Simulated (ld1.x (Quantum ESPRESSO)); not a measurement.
# neptunium (Np): RRKJ pseudisation with PBEsol, scalar-relativistic reference atom.

- Element: Np (Z = 93)
- Generator: ld1.x (Quantum ESPRESSO) 7.5
- Type: norm-conserving RRKJ (Kleinman–Bylander form)
- Functional: PBEsol
- Relativity: scalar-relativistic
- Frozen core: [Xe] 4f14 5d10
- Valence charge: 15
- Reference configuration: 5f4 6s2 6p6 6d1 7s1.5 7p0 (charge +0.5)
- Partial waves: 6s (bound): rc 1.50 bohr; 6p (bound): rc 2.45 bohr; 5f (bound): rc 1.40 bohr; 6d (bound): rc 2.30 bohr
- Local potential: the d channel
- Core correction: a·sin(br)/r model core inside 0.90 bohr
- rho0: 0.02

Occupied shells without a wave of their own: 7s. They enter only through the test configuration that unscreens the potential, and ld1.x also counts them in the model core charge.

All-electron outer shells of the reference configuration (PBEsol, scalar-relativistic, ld1.x):

| shell | level (eV) | outermost node (bohr) | outermost maximum (bohr) |
| --- | --- | --- | --- |
| 5p | -220.22 | 0.40 | 0.69 |
| 5d | -107.56 | 0.42 | 0.78 |
| 6s | -52.98 | 0.76 | 1.32 |
| 6p | -26.98 | 0.87 | 1.58 |
| 5f | -7.24 | 0.43 | 1.02 |
| 7s | -6.84 | 1.71 | 3.34 |
| 6d | -5.00 | 1.05 | 2.32 |
| 7p | -3.14 | 2.16 | 4.56 |

Estimate the cutoffs (Ry, on a coarse ladder) from which the occupation-weighted sum of valence levels, in a spherical-Bessel basis at the reference potential, stays within 10 and 1 mRy of its value at 400 Ry.

100 Ry and 110 Ry.

Does the potential have ghost states?

No extra level below or beside the all-electron valence levels (s, p, f, d tested).

Which valence shell sets the plane-wave cutoff?

5f: its level needs 100 Ry to come within 1 mRy, against 80 Ry for 6s.

Tests: 5f4 6s2 6p6 6d1 7s2 7p0; 5f4 6s2 6p6 6d1 7s1 7p0; 5f4 6s2 6p6 6d1 7s0 7p0; 5f4 6s2 6p6 6d1 7s1 7p1; 5f5 6s2 6p6 6d0 7s1 7p0; 5f4 6s2 6p6 6d2 7s1 7p0; 5f4 6s1 6p6 6d1 7s2 7p0. Which has the largest error in its energy relative to the reference configuration, and how large is it?

5f4 6s2 6p6 6d1 7s0 7p0, with -952 meV (all-electron minus pseudo) on +16.31 eV.

ld1.x takes every shell without a wave as core, so the model core holds the 7s electrons as well and exchange and correlation see them twice. This cancels in the reference configuration, but the file is broken for other ones, and its errors say nothing about a proper core correction.

The run behind this took 2.5 s of wall time on one thread (processor not recorded).
